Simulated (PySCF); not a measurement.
PBE against PBE0 for molecules with a metal or metalloid centre: HOMO–LUMO gap of the Kohn–Sham levels.

Values in eV, from PySCF. Where two bases are given, the first is that of PBE. PBE0 is a level with its own limits.

```
system                              basis   PBE  PBE0  PBE − PBE0
------------------------------  ---------  ----  ----  ----------
Ge(OMe)2(OEt)(NH2) singlet       def2-SVP  5.55  8.21       -2.66
Si(OH)2(OMe)(nPr) singlet        def2-SVP  6.56  9.06       -2.50
Si(H)(Et)(NH2)2 singlet         def2-TZVP  5.74  7.94       -2.21
Cd(SiMe3)(OSiH3) singlet         def2-SVP  2.59  4.56       -1.97
Zn(H)(SMe) singlet              def2-TZVP  3.88  5.78       -1.91
Ge(H)2(Br)2 singlet             def2-TZVP  5.01  7.19       -2.18
CO[Si](C)(OC)[O][GeH3] singlet   def2-SVP  6.41  8.86       -2.45
Ge(OH)3(OSiH3) singlet          def2-TZVP  5.81  8.29       -2.48
Si(F)(SeH)3 singlet             def2-TZVP  4.13  6.08       -1.95
Ga(Cl)(nPr)2 singlet             def2-SVP  4.22  6.18       -1.96
Al(H)(OH)2 singlet              def2-TZVP  6.40  8.94       -2.54
Ge(Me)3(NH2) singlet            def2-TZVP  5.38  7.56       -2.18
Cd(iPr)(GeH3) singlet           def2-TZVP  2.66  4.26       -1.60
Si(Me)(OMe)(SiH3)2 singlet       def2-SVP  4.87  6.98       -2.12
Si(Vi)(OH)(OMe)(NH2) singlet    def2-TZVP  4.85  7.34       -2.49
B(Br)(Et)(Vi) singlet           def2-TZVP  3.77  5.95       -2.18
Ga(Me)(Et)(OMe) singlet          def2-SVP  4.27  6.40       -2.14
Al(Vi)(NH2)(NMe2) singlet        def2-SVP  3.38  5.57       -2.19
Sn(F)(Cl)2(Br) singlet          def2-TZVP  3.69  5.90       -2.21
Sn(OH)3(OMe) singlet            def2-TZVP  3.72  6.32       -2.60
Si(H)(Cl)(Br)(OH) singlet       def2-TZVP  6.41  8.71       -2.30
Sn(F)(SiH3)3 singlet            def2-TZVP  4.45  6.27       -1.82
Sn(OH)(SiH3)3 singlet           def2-TZVP  3.77  5.78       -2.01
Si(Me)2(OSiH3)2 singlet          def2-SVP  5.97  8.21       -2.24
```

The mean difference from PBE0 is -2.20 eV (median -2.19) and the mean absolute one 2.20 eV (median 2.19); PBE lies above in 0 and below in 24 of 24 cases. It is closest for Cd(iPr)(GeH3) singlet (-1.60), Sn(F)(SiH3)3 singlet (-1.82), Zn(H)(SMe) singlet (-1.91) and furthest off for Ge(OMe)2(OEt)(NH2) singlet (-2.66), Sn(OH)3(OMe) singlet (-2.60), Al(H)(OH)2 singlet (-2.54).
